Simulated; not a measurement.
`[GeH3][Br]` + `C1=CN1` → `[GeH3][N]1C=C1` + HBr  (ligand exchange at a Ge–Br bond)

Program: an electronic-structure code. Geometries: PBE0-D4/def2-TZVP. ΔE: electronic, gas phase. CBS: MP2 limit from def2 TZ/QZ plus the TZ coupled-cluster correction, frozen cores. Functionals use def2-TZVPP. B3LYP here is the variant with VWN-RPA as its local correlation; programs differ in this. For Br, Ge outer-core shells are correlated without core-valence functions, which leaves a few kJ/mol of doubt a bond. Scalar relativity is left out up to krypton.

`[GeH3][Br]`:

```xyz
5

Ge   -0.075    0.175   -0.009
Br    0.832   -1.946    0.099
H    -0.640    0.496    1.378
H    -1.175    0.143   -1.074
H     1.057    1.132   -0.394
```

`C1=CN1`:

Z-matrix (Å, degrees):
```
C
N 1 1.502
C 1 1.269 2 65.0
H 1 1.074 2 138.0 3 -172.9
H 2 1.024 1 107.6 3 -98.5
H 3 1.074 1 156.4 2 -168.1
```

`[GeH3][N]1C=C1`:

Cartesian coordinates in Å:
```
Ge -0.261 -0.712 1.142
N 0.488 0.714 0.169
C 0.825 0.437 -1.270
C -0.232 1.116 -1.088
H 0.890 -1.458 1.839
H -1.039 -1.676 0.213
H -1.208 -0.111 2.196
H 1.617 -0.022 -1.832
H -1.080 1.711 -1.369
```

HBr:

Z-matrix (Å, degrees):
```
Br
H 1 1.420
```

Is it downhill or uphill in electronic energy at CCSD(T)/CBS, and by how much? (Best estimate.)

The program gave: Uphill: ΔE = +92.2 kJ/mol.

What do these levels give: r2SCAN-D4, B3LYP-D4, r2SCANh-D4, BHLYP-D4, CAM-B3LYP-D4, revPBE, r2SCAN, PBE0, HF/def2-SVP, CCSD(T)/def2-SVP, MP2/CBS(def2), CCSD/CBS(def2)? (An estimate is asked.)

The calculation gave: r2SCAN-D4 95.7, B3LYP-D4 93.8, r2SCANh-D4 98.1, BHLYP-D4 102.3, CAM-B3LYP-D4 94.1, revPBE 98.0, r2SCAN 96.7, PBE0 102.4, HF/def2-SVP 112.1, CCSD(T)/def2-SVP 89.8, MP2/CBS(def2) 91.1, CCSD/CBS(def2) 96.2 kJ/mol.

Largest T1 diagnostic among the species: 0.013.

In def2-TZVPP, CCSD(T) changes the Hartree–Fock value by −24.0 kJ/mol (the triples alone add −4.1 kJ/mol) and MP2 changes it by −25.1 kJ/mol. The D4 term adds −5.1 kJ/mol with B3LYP and −2.9 kJ/mol with PBE0; it sums over pairs of atoms, weighted by their polarisabilities, and B3LYP, whose exchange is more repulsive, gets the larger term.

Wall-clock times of runs on species here (2 to 9 atoms): CCSD(T)/def2-SVP single point (4 runs), 0.45 to 6 s each; BHLYP-D4/def2-TZVPP single point (4 runs), 0.4 to 3.4 s each; B3LYP-D4/def2-TZVPP single point (4 runs), 0.55 to 4.8 s each; r2SCANh-D4/def2-TZVPP single point (4 runs), 0.85 to 5.5 s each; PBE0-D4/def2-TZVP relaxation (4 runs), 2.5 to 22 s each; PBE0-D4/def2-TZVP vibrational analysis (4 runs), 3.5 s to 2.4 min each. They ran on 2 to 4 threads of AMD EPYC 7R13 or Arm Neoverse V2. The hosts were shared, so the times are rough. The program was a development build.
